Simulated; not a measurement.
Geometry optimisation, DFT PBEsol, scalar-relativistic, plane waves, PAW.

The input (input.yaml):

```yaml
accuracy: low
crystal:
  lattice:
    - [5.718479, 0.0, 0.0]
    - [0.0, 5.718479, 0.0]
    - [0.0, 0.0, 5.718479]
  atoms:
    - { symbol: O, position: [0.7120626, 1.0439872, 0.4727446] }
    - { symbol: H, position: [0.8490052, 0.9936347, 0.5587626] }
    - { symbol: H, position: [0.6681849, 0.9077562, 0.3821708] }
    - { symbol: O, position: [0.3614274, 0.9666326, 0.1007623] }
    - { symbol: H, position: [0.3691988, 1.1082961, 0.0082483] }
    - { symbol: H, position: [0.3124065, 0.8480981, -0.0098464] }
    - { symbol: O, position: [0.315284, 0.3984109, 0.3863706] }
    - { symbol: H, position: [0.3304561, 0.271068, 0.2757299] }
    - { symbol: H, position: [0.1609858, 0.4611738, 0.355701] }
    - { symbol: O, position: [0.7524587, 0.5332354, 0.0935005] }
    - { symbol: H, position: [0.7591297, 0.6699892, -0.0062073] }
    - { symbol: H, position: [0.7447534, 0.4035914, -0.015223] }
    - { symbol: C, position: [0.8103239, 0.6529136, 0.5775988] }
    - { symbol: O, position: [0.8353544, 0.405863, 0.561575] }
    - { symbol: H, position: [0.6231576, 0.6870831, 0.5877371] }
    - { symbol: H, position: [1.001355, 0.372216, 0.5523811] }
    - { symbol: H, position: [0.8938908, 0.7244597, 0.7346984] }
    - { symbol: H, position: [0.8804778, 0.7432745, 0.4236641] }
basis:
  ecutwfc: 420.0
kpoints:
  mp_grid: { grid: [1, 1, 1] }
hamiltonian:
  xc: pbesol
scf:
  occupations: { method: fermi_dirac, width: 0.02 }
  lower_state_search: "off"
relax:
  f_tol: 0.3
  max_steps: 15
  adjacent_minimum: "off"
```

Launched with:

```bash
$ dft run input.yaml --threads 1 --pin off --max-ram 3072MiB --backend cpu --events-out ev --progress --plain --runs-dir out
```

Question: Where does it end, and by what steps?

Answer: It did not converge within its limit. Limits of this set-up: coarse k mesh, low accuracy level. After 14 steps the energy has fallen by 3.589 eV; H2 moved furthest, 1.67 Å.

| step | energy less start (eV) | largest force component (eV/Å) | accepted |
| --- | --- | --- | --- |
| 0 | 0.0000 | 1.792 | yes |
| 1 | -0.7130 | 1.097 | yes |
| 2 | -1.2528 | 1.603 | yes |
| 3 | -1.7477 | 1.333 | yes |
| 4 | -2.1677 | 0.610 | yes |
| 5 | -2.4749 | 1.095 | yes |
| 6 | -2.7031 | 1.580 | yes |
| 7 | -2.9199 | 0.800 | yes |
| 8 | -3.0856 | 0.424 | yes |
| 9 | -3.2077 | 0.413 | yes |
| 10 | -3.2804 | 1.021 | yes |
| 11 | -3.3639 | 0.794 | yes |
| 12 | -3.4325 | 0.404 | yes |
| 13 | -3.5140 | 0.324 | yes |
| 14 | -3.5891 | 0.396 | yes |

```xyz
18
Lattice="5.7185 0.0000 0.0000 0.0000 5.7185 0.0000 0.0000 0.0000 5.7185" Properties=species:S:1:pos:R:3
O 3.114 6.535 2.780
H 3.933 7.057 3.000
H 3.320 6.075 1.930
O 3.028 4.865 0.437
H 2.951 5.320 -0.435
H 2.177 4.406 0.580
O 1.315 2.595 2.020
H 1.995 1.863 2.207
H 0.655 2.287 1.342
O 4.617 2.318 0.545
H 4.088 3.149 0.583
H 4.863 2.264 -0.422
C 4.576 3.756 3.354
O 5.169 2.516 3.715
H 3.480 3.684 3.451
H 6.028 2.470 3.152
H 4.949 4.574 3.999
H 4.816 3.984 2.304
```

Run time: 17 s on 1 thread of Arm Neoverse V1, on a shared host, peak memory 0.3 GiB.
